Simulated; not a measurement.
Reaction (ligand exchange at the Si–N bond): `CCN[SiH3]` + `[OH][Sn][OH]` → `[OH][Sn][O][SiH3]` + `CCN`

Gas-phase electronic energies from the program, PBE0-D4/def2-TZVP geometries. CBS: MP2 limit from def2 TZ/QZ plus the TZ coupled-cluster correction, frozen cores. Functionals use def2-TZVPP. B3LYP here is the variant with VWN-RPA as its local correlation; programs differ in this. HSE06 is defined as in plane-wave codes. Elements past krypton have def2 core potentials. For Sn outer-core shells are correlated without core-valence functions, which leaves a few kJ/mol of doubt a bond. Each species was taken in one conformer, which may not be the lowest.

**Question.** Is it downhill or uphill in electronic energy at CCSD(T)/CBS, and by how much? (Estimate.)

**Answer.** The calculation gave: Downhill: ΔE = -60.9 kJ/mol.

**Question.** What do these levels give: r2SCAN0-D4, HSE06-D4, BHLYP-D4, PBE, B3LYP, r2SCAN0, HSE06, RPA@PBE/def2-TZVPP, CCSD(T)/def2-TZVPP, MP2/def2-QZVPP, SCS-MP2/def2-QZVPP, CCSD/CBS(def2)? (An estimate is asked.)

**Answer.** Computed: r2SCAN0-D4 -60.1, HSE06-D4 -56.5, BHLYP-D4 -67.7, PBE -53.0, B3LYP -60.8, r2SCAN0 -60.1, HSE06 -56.0, RPA@PBE/def2-TZVPP -61.0, CCSD(T)/def2-TZVPP -61.9, MP2/def2-QZVPP -60.5, SCS-MP2/def2-QZVPP -63.0, CCSD/CBS(def2) -62.1 kJ/mol.

Largest T1 diagnostic among the species: 0.018.

At CCSD(T), def2-SVP lies −5.1 kJ/mol from the extrapolated value and def2-TZVPP −1.0 kJ/mol. Leaving LDA and LC-ωPBE aside and taking each functional with its dispersion term where it has one, the values, not all of them listed here, spread over 16.3 kJ/mol, from BHLYP-D4 to revPBE-D4. LDA lies +4.1 kJ/mol from PBE without D4.

Wall-clock times of runs on species here (5 to 13 atoms): revPBE-D4/def2-TZVPP single point (4 runs), 0.9 to 9.1 s each on 2 to 4 threads; BHLYP-D4/def2-TZVPP single point (4 runs), 1.1 to 11 s each on 2 to 4 threads; LC-wPBE/def2-TZVPP single point (2 runs), 1.6 to 9.6 s each on 4 threads; PBE0-D4/def2-TZVP vibrational analysis (4 runs), 38 s to 5 min each on 2 to 4 threads. They ran on AMD EPYC or Arm Neoverse V2 (where recorded). Some hosts were shared, and the program was a development build.
